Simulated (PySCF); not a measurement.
# Spinor energies of Fr(70+) (francium, charge +70)

Start: [Ne] 3s2 3p5; 3p1/2 filled at m_j = +1/2; 3p3/2 filled at m_j = -3/2, -1/2, +1/2, +3/2. Calculated with PySCF 2.14 in an even-tempered Gaussian basis (17 s from 25 bohr⁻², ratio 2.4; 15 p from 33 bohr⁻², ratio 2.4; 4 d from 120 bohr⁻², ratio 2.6; 4 f from 170 bohr⁻², ratio 2.6): generalised Hartree-Fock with the X2C-1e Hamiltonian and a Gaussian nucleus; one run each with spin-orbit coupling (SO) screened by Boettger's factors, then bare. This is a chosen level, not necessarily the ground level.

```csv
spinor shell,electrons,"ε, screened SO (eV)","ε, bare SO (eV)",weight of nominal j (bare SO),"rms radius, bare SO (bohr)"
1s1/2,2,-107695.8,-107693.6,1.000,0.0166
2s1/2,2,-24552.5,-24552.0,1.000,0.0664
2p1/2,2,-23870.8,-23936.5,1.000,0.0557
3s1/2,2,-9707.3,-9707.2,1.000,0.161
3p1/2,1,-9452.8,-9469.9,1.000,0.152
3p3/2,4,-8658.3,-8653.6,1.000,0.166
```

Problem. Where does 2p3/2 lie, and what is the 2p spin-orbit splitting (bare SO)?

Solution. At -20897.1 eV, 3039.4 eV above 2p1/2.

```tsv
quantity	screened SO	bare SO
E (hartree)	-18396.05340	-18398.37155
M_J	1/2	1/2
⟨J²⟩	0.750	0.750
⟨L²⟩	2.083	2.088
⟨S²⟩	0.833	0.837
```

Each row is a mean over spinors that exchange with the open shell spreads, by up to 27.953 eV (2p1/2).

Breit and QED terms are absent; they matter most for the inner s and p1/2 levels.

Densities and radii are taken from the X2C orbitals without a picture-change correction, which distorts them close to the nucleus.
